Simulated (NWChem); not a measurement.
```tsv
	SMILES	formula	geometry optimised at
A	O[Si]F	SiHOF, singlet	PBE0/def2-SVP
B	[SiH3][Pb][NH2]	PbSiNH5, singlet	PBE0/def2-SVP
C	O[Si]I	SiHOI, singlet	PBE0/def2-SVP
D	[NH2][Sn][SiH3]	SnSiNH5, singlet	PBE0/def2-SVP
```

### Question
Rank by static isotropic polarisability, lowest first, as NWChem gives it at B3LYP/def2-SVPD; def2 core potentials past Kr. Flexible species stand in one conformer each, which need not be the lowest.

### Answer
A (33.7 bohr³), C (74.4 bohr³), D (92.0 bohr³), B (95.6 bohr³)
